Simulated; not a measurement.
Species: V. Configuration: [Ar] 3d4 4s1 (not the ground configuration). All-electron calculation, scalar-relativistic Kohn-Sham, SCAN, spin-polarised, spherical densities, finite nucleus; open shells are filled with parallel spins first; meta-GGA in the generalised Kohn-Sham scheme; Fermi nuclear charge, rms radius 3.6002 fm. Program: a radial shooting solver on a logarithmic mesh with Libxc functionals.

Normalised radial functions P(r) = r R(r), r in bohr:

```
   r/bohr * 3p up (the largest magnitude, 1.03, reaches the edge; | marks zero)
 0.007397                             *
 0.009709                             *
  0.01274                             |*
  0.01673                             |*
  0.02178                             |*
  0.02859                             | *
  0.03753                             |  *
  0.04926                             |    *
  0.06466                             |      *
  0.08487                             |         *
   0.1114                             |           *
   0.1462                             |             *
   0.1919                             |             *
   0.2519                             |         *
   0.3307                             | *
    0.434                    *        |
   0.5697         *                   |
   0.7478  *                          |
   0.9815  *                          |
    1.288        *                    |
    1.678                 *           |
    2.202                       *     |
     2.89                           * |
    3.794                             *
    4.979                             *
    6.536                             *
    8.579                             *
    11.26                             *
```

3p up: eigenvalue -42.847 eV, 1 radial node at r = 0.349 bohr, <r> = 1.03 bohr, 90 % of the charge inside 1.59 bohr.

The calculation behind this took 0.28 s on one thread of Intel Xeon Platinum 8259CL. The host was shared with other jobs, which can slow a run.
